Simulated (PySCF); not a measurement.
**Simulated characterisation data**

Calculated, not measured (PySCF 2.14): couplings computed with B3LYP/pcJ-1, NMR shieldings at PBE0/pcSseg-1/GIAO, GFN2-xTB structure. In vacuum, one computed conformer, one averaged value for each set of equivalent atoms, non-relativistic.

Shifts are taken against calculated references (same method and geometry level): TMS for ¹H (31.72 ppm), ¹³C (186.93 ppm). Multiplet labels drop J under 1 Hz and among equivalent protons, and merge close values. Unscaled 3J(H,H) run several per cent high. Where no couplings were computed, multiplicities follow the n + 1 count of equivalent neighbours, and m marks all less simple cases (inequivalent or close neighbours, rings, F or P nearby). One-bond C–F couplings are unscaled and too large by tens of Hz. Shifts are as computed. Against solution values, carbons near 30 ppm lie about +3 ppm off and those near 130 ppm about +5 ppm; carbons on Cl a further +6 ppm. Of 1211 compounds with measured shifts, 218 miss one by over three times the rms of a fit or turn the order of signals round; such compounds aren't used in these exercises. Carbons bonded to Cl come out too deshielded. OH and NH positions are gas-phase values without hydrogen bonding to other molecules.

**1.** `N#C[C@@H]1[C@H]2C[C@@H]3[C@H]2[C@H]13`, C7H7N. ¹H NMR (400 MHz, computed): δ 3.31 (m, 1H), 2.77 (m, 1H), 2.64 (m, 1H), 2.32 (m, 1H), 2.02 (m, 1H), 1.86 (m, 1H), 1.78 (m, 1H). ¹³C{¹H} NMR (computed): δ 127.4, 44.5, 38.2, 36.4, 35.3, 22.9, 19.7.

**2.** SMILES C/C([SiH3])=C(/Cl)CCO, C5H11ClOSi. ¹H NMR (400 MHz, computed): δ 4.22 (s, 3H), 3.93 (t, 2H), 2.75 (t, 2H), 2.14 (s, 3H), 0.89 (br s, 1H). ¹³C{¹H} NMR (computed): δ 152.8 (C), 138.0 (C), 64.6 (CH2), 44.0 (CH2), 22.9 (CH3).

**3.** SMILES FC=C(F)F, C2HF3. ¹H NMR (400 MHz, computed): δ 6.87 (ddd, J = 76.3, 10.5, 4.7 Hz, 1H). ¹³C{¹H} NMR (computed): δ 169.9 (ddd, J = 376.8, 359.6, 34.9 Hz), 127.0 (ddd, J = 316.7, 68.6, 15.7 Hz).

Wall time of the runs: B3LYP/pcJ-1 indirect spin-spin coupling (6 atoms), 12 s; PBE0/pcSseg-1 NMR shielding (3 runs, 6 to 19 atoms), 4.4 to 75 s each. They ran on one thread of Arm Neoverse N1 (where recorded). The times give a sense of scale, and aren't a controlled comparison. Some hosts were shared with other jobs.
